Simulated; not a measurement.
Cu(SMe2)(N(SiH3)2) (C2H12CuNSSi2). Charge 0, multiplicity 1. Geometry r2SCAN-D4/def2-SVP; atoms count from 1.

```csv
atom,x (Å),y (Å),z (Å)
Cu1,0.244,-0.525,-0.117
S2,-1.615,-1.311,-0.867
C3,-2.143,-0.083,-2.106
C4,-2.819,-0.962,0.455
H5,-2.109,0.932,-1.686
H6,-3.157,-0.328,-2.454
H7,-1.440,-0.156,-2.946
H8,-2.760,0.091,0.766
H9,-3.832,-1.209,0.104
H10,-2.557,-1.610,1.303
N11,1.791,0.218,0.519
Si12,1.654,1.886,0.915
Si13,3.163,-0.806,0.709
H14,1.817,2.190,2.380
H15,0.286,2.388,0.534
H16,2.644,2.763,0.198
H17,4.383,-0.306,-0.016
H18,2.864,-2.174,0.168
H19,3.585,-0.997,2.141
```

**Question.** Estimate the Mulliken populations from the PBE0/def2-TZVP orbitals of the program.

**Answer.** 
| atom | charge (e) | d electrons |
| --- | --- | --- |
| Cu1 | -0.05 | 9.80 |
| S2 | 0.10 | – |
| C3 | -0.36 | – |
| C4 | -0.36 | – |
| H5 | 0.17 | – |
| H6 | 0.15 | – |
| H7 | 0.17 | – |
| H8 | 0.17 | – |
| H9 | 0.15 | – |
| H10 | 0.17 | – |
| N11 | -0.35 | – |
| Si12 | 0.21 | – |
| Si13 | 0.21 | – |
| H14 | -0.06 | – |
| H15 | -0.08 | – |
| H16 | -0.06 | – |
| H17 | -0.06 | – |
| H18 | -0.06 | – |
| H19 | -0.06 | – |
Mulliken values and Mayer orders depend strongly on the basis.

**Question.** And the Mayer bond orders between bonded heavy atoms (over 0.3)?

**Answer.** Cu1–S2 0.77 (2.15 Å); Cu1–N11 0.86 (1.83 Å); S2–C3 0.98 (1.82 Å); S2–C4 0.98 (1.82 Å); N11–Si12 1.22 (1.72 Å); N11–Si13 1.21 (1.72 Å).
